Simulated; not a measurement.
Pm, 61 electrons, occupied as [Xe] 4f4.5 5d0.5 6s2 (fractional occupations, a model configuration). All-electron calculation, Dirac Kohn-Sham, PBE, spin-unpolarised, spherical densities, finite nucleus; open shells are shared between the two j in proportion to 2j + 1; Fermi nuclear charge, rms radius 4.962 fm. Program: a radial shooting solver on a logarithmic mesh with Libxc functionals.

Normalised radial functions P(r) = r R(r) (large component), r in bohr:

r          4f7/2
0.003305  0.0000
0.003848  0.0000
0.00448   0.0000
0.005257  0.0000
0.00612   0.0000
0.007124  0.0000
0.008361  0.0000
0.009733  0.0000
0.01133   0.0000
0.0133    0.0001
0.01548   0.0001
0.01802   0.0002
0.02115   0.0003
0.02462   0.0005
0.02866   0.0009
0.03363   0.0017
0.03916   0.0028
0.04558   0.0048
0.05349   0.0081
0.06227   0.0133
0.0725    0.0214
0.08508   0.0347
0.09904   0.0538
0.1153    0.0815
0.1342    0.1207
0.1575    0.1773
0.1834    0.2483
0.2135    0.3370
0.2505    0.4485
0.2916    0.5671
0.3395    0.6903
0.3984    0.8133
0.4638    0.9108
0.54      0.9761
0.6337    1.0006
0.7377    0.9798
0.8588    0.9208
1.008     0.8278
1.173     0.7216
1.366     0.6080
1.603     0.4888
1.866     0.3828
2.172     0.2890
2.549     0.2070
2.968     0.1457
3.455     0.0995
4.022     0.0656
4.72      0.0403
5.495     0.0239
6.397     0.0131
7.507     0.0064
8.739     0.0030
10.17     0.0012
11.94     0.0004
13.9      0.0001

4f7/2: eigenvalue -4.445 eV, 0 radial nodes, <r> = 1.01 bohr, 90 % of the charge inside 1.77 bohr.

Time and hardware: the calculation behind this needed 0.22 s of wall time on one thread (processor not recorded).
